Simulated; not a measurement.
Results of a calculation; reference values are marked as such.
All-electron atom: Hg2+ in [Kr] 4d10 4f14 5s1.75 5p6 5d10 6s0.25 (fractional occupations, a model configuration). Code: a radial shooting solver on a logarithmic mesh with Libxc functionals. Model: Dirac Kohn-Sham, PBEsol, spin-unpolarised, spherical densities, point nucleus.

Normalised radial functions P(r) = r R(r) (large component), r in bohr:

r           5d5/2    6s1/2
0.000998   0.0000   0.0309
0.001353   0.0000   0.0382
0.001833   0.0000   0.0467
0.002504   0.0001   0.0563
0.003394   0.0002   0.0658
0.0046     0.0004   0.0741
0.006284   0.0010   0.0789
0.008516   0.0023   0.0763
0.01163    0.0054   0.0615
0.01577    0.0119   0.0309
0.02137    0.0252  -0.0165
0.02919    0.0517  -0.0742
0.03957    0.0970  -0.1166
0.05405    0.1677  -0.1091
0.07326    0.2494  -0.0260
0.09928    0.3027   0.1038
0.1356     0.2513   0.1734
0.1838     0.0401   0.0648
0.2491    -0.2677  -0.1609
0.3403    -0.4496  -0.2350
0.4613    -0.2710   0.0146
0.6302     0.2336   0.3398
0.854      0.7249   0.3045
1.157      0.9207  -0.1312
1.581      0.7820  -0.6125
2.143      0.4910  -0.7616
2.904      0.2243  -0.5672
3.968      0.0669  -0.2595
5.377      0.0120  -0.0692
7.346      0.0010  -0.0085
9.956      0.0000  -0.0004

5d5/2: eigenvalue -29.033 eV, 2 radial nodes at r = 0.192, 0.553 bohr, <r> = 1.45 bohr, 90 % of the charge inside 2.22 bohr. 6s1/2: eigenvalue -23.785 eV, 5 radial nodes at r = 0.0194, 0.0781, 0.201, 0.456, 1.07 bohr, <r> = 2.35 bohr, 90 % of the charge inside 3.40 bohr.

The run behind this took 0.22 s of wall time on one thread (processor not recorded).
